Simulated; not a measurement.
PBE against B3LYP (VWN5) for Al2H4O3 (SMILES [OH][Al]([OH])[O][AlH2]), multiplicity 1. Each level is taken at its own relaxed geometries (where no basis is named, def2-TZVP; DFT functionals carry a dispersion term only where D3 is named).

The structure compared is the lowest at B3LYP (VWN5) among those that both levels reach and that pass the checks made (modes over 15 cm⁻¹, clear bonding, no singlet with degenerate open orbitals and, where defined, T1 under 0.022 for singlets or 0.03 for open shells and <S²> within 0.1 of the pure value). Its geometry at B3LYP (VWN5):

```xyz
9

O      0.7262     2.2530     0.5260
Al     0.7850     0.6463    -0.0169
O      2.2511     0.0614    -0.6331
O     -0.5382    -0.3858     0.0289
Al    -1.7103    -1.5961    -0.0254
H     -0.0598     2.6633     0.8884
H      3.0354     0.6103    -0.6816
H     -2.6144    -1.7112    -1.3127
H     -1.8749    -2.5412     1.2267
```
Charge 0, spin multiplicity 1.

| quantity | PBE | B3LYP (VWN5) | PBE − B3LYP (VWN5) |
|---|---|---|---|
| [OH][Al]([OH])[O][AlH2] (C2v) above [OH][Al]([OH])[O][AlH2] (Cs) [sorted bond angles differing by up to 9°] (kcal/mol) | 0.9 | 1.1 | -0.2 |
| mean Al–H bond (Å) | 1.592 | 1.577 | +0.015 |
| mean O–Al bond (Å) | 1.701 | 1.689 | +0.012 |
| mean O–H bond (Å) | 0.967 | 0.958 | +0.009 |
| highest mode (cm⁻¹) | 3803 | 3907 | -104 |
| harmonic zero-point energy (kcal/mol) | 27.76 | 28.59 | -0.83 |

Energy differences are electronic, without zero-point terms. The ab initio and DFT runs are restricted. Only some starts were tried; other isomers or loose complexes may lie lower. Modes are matched by rank, not by symmetry. 

B3LYP (VWN5) is itself an approximate functional, so these are differences between two approximations. Differences are taken before rounding.
Bonds are judged by distance (1.2 times the sum of covalent radii, 1.32 for bridging hydrogen, 1.5 where pieces are held stiffly; atoms across a flat four-ring of two O, N, S or halogen bridges, and doubly bridged s-block atoms, are not joined).
